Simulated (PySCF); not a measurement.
Point-charge models of `CC#C[C@@H]([SiH2]Cl)N([SiH3])[SiH3]` against its computed dipole.

Coordinates (GFN2-xTB, Å) and charges (e) from the PBE0/pcSseg-1 density (PySCF):

| atom | x | y | z | Mulliken | IAO | Hirshfeld | ESP-fitted |
| --- | --- | --- | --- | --- | --- | --- | --- |
| C1 | 3.453 | -1.102 | -0.090 | -0.1879 | -0.4363 | -0.0932 | -0.5796 |
| C2 | 2.166 | -0.475 | 0.119 | -0.3200 | -0.0310 | -0.0320 | +0.2942 |
| C3 | 1.103 | 0.052 | 0.299 | +0.0844 | -0.1033 | -0.0694 | -0.4749 |
| C4 | -0.184 | 0.686 | 0.488 | -0.2866 | -0.2735 | -0.0532 | +0.1118 |
| Si5 | -0.259 | 2.303 | -0.548 | +0.7380 | +0.8069 | +0.3389 | +0.2058 |
| Cl6 | 1.210 | 3.506 | 0.129 | -0.3164 | -0.3136 | -0.1240 | -0.1610 |
| N7 | -1.301 | -0.209 | 0.177 | -0.9181 | -0.7745 | -0.2579 | -0.3760 |
| Si8 | -2.609 | -0.180 | 1.311 | +0.6155 | +0.7383 | +0.3460 | +0.4584 |
| Si9 | -1.096 | -1.348 | -1.116 | +0.6462 | +0.7351 | +0.3288 | +0.4617 |
| H10 | 4.162 | -0.757 | 0.663 | +0.1523 | +0.1757 | +0.0638 | +0.1887 |
| H11 | 3.356 | -2.185 | -0.013 | +0.1505 | +0.1738 | +0.0623 | +0.1863 |
| H12 | 3.837 | -0.851 | -1.079 | +0.1497 | +0.1722 | +0.0614 | +0.1915 |
| H13 | -0.254 | 0.965 | 1.549 | +0.1723 | +0.1623 | +0.0484 | +0.1436 |
| H14 | -1.543 | 2.968 | -0.344 | -0.0659 | -0.1218 | -0.0720 | -0.0296 |
| H15 | -0.015 | 2.040 | -1.962 | -0.0563 | -0.1147 | -0.0688 | +0.0021 |
| H16 | -3.050 | 1.215 | 1.452 | -0.0975 | -0.1385 | -0.0815 | -0.1218 |
| H17 | -2.152 | -0.660 | 2.622 | -0.0867 | -0.1428 | -0.0821 | -0.1095 |
| H18 | -3.662 | -1.024 | 0.766 | -0.0938 | -0.1166 | -0.0700 | -0.0840 |
| H19 | -0.340 | -2.532 | -0.691 | -0.0885 | -0.1427 | -0.0871 | -0.1016 |
| H20 | -2.446 | -1.722 | -1.528 | -0.0971 | -0.1260 | -0.0784 | -0.1115 |
| H21 | -0.385 | -0.672 | -2.204 | -0.0942 | -0.1290 | -0.0804 | -0.0945 |

Q: Compute μ = Σ q r for each scheme (1 e·Å = 4.803 D) and compare with the dipole of the full density.

A: The full density gives (0.24, -1.40, -0.24) D, 1.44 D in size; dipole vectors point from the negative to the positive end.

```
    scheme     μx     μy     μz  size (D)  share of the full size (%)  angle to the full dipole (°)
  Mulliken   0.06  -1.24  -1.66      2.07                         144                            44
       IAO  -1.26  -1.38  -1.17      2.21                         154                            53
 Hirshfeld   0.58  -0.65  -0.11      0.88                          61                            32
ESP-fitted   0.21  -1.44  -0.24      1.48                         103                             2
```

Q: Which set comes closest?

A: Length of the difference vector: ESP-fitted 0.06 D, Hirshfeld 0.83 D, Mulliken 1.44 D, IAO 1.78 D. Closest: ESP-fitted. ESP charges are fitted to the potential around the molecule, whose slowest-falling term is the dipole's. 

Q: What is left for the Hirshfeld atoms' own dipoles?

A: The Hirshfeld atoms' densities add up to the full density, so μ = Σ q r + Σ (atomic dipoles). The atomic dipoles sum to (0.24, -1.40, -0.24) − (0.58, -0.65, -0.11) = (-0.34, -0.75, -0.13) D, 0.83 D in size.

Q: With the origin at the mean of the coordinates, (0.000, 0.001, 0.000) Å, which are the largest single terms, by size, of the Hirshfeld dipole along the direction of the full one?

A: Si5 -3.57, Si9 +2.07, Cl6 +1.92, H14 +1.07, H19 -1.05 D; all 21 atoms together +0.75 D. The single terms depend on the origin, their sum doesn't.

Q: Give the size of the full dipole in other units.

A: 1.44 D = 0.565 au = 0.299 e·Å = 4.79 × 10⁻³⁰ C·m.

Isolated species at its GFN2-xTB geometry (one conformer only).

Shape of the structure used: `[CH3:1][C:2]#[C:3][C@@H:4]([SiH2:5][Cl:6])[N:7]([SiH3:8])[SiH3:9]`: C3–C4–Si5–Cl6 -61°, C3–C4–N7–Si8 136°.

Time and hardware: the PBE0/pcSseg-1 NMR shielding run behind this (21 atoms in its input) took 67 s on one thread of Arm Neoverse V1, with a peak memory of 1.1 GiB. The host was shared with other jobs.
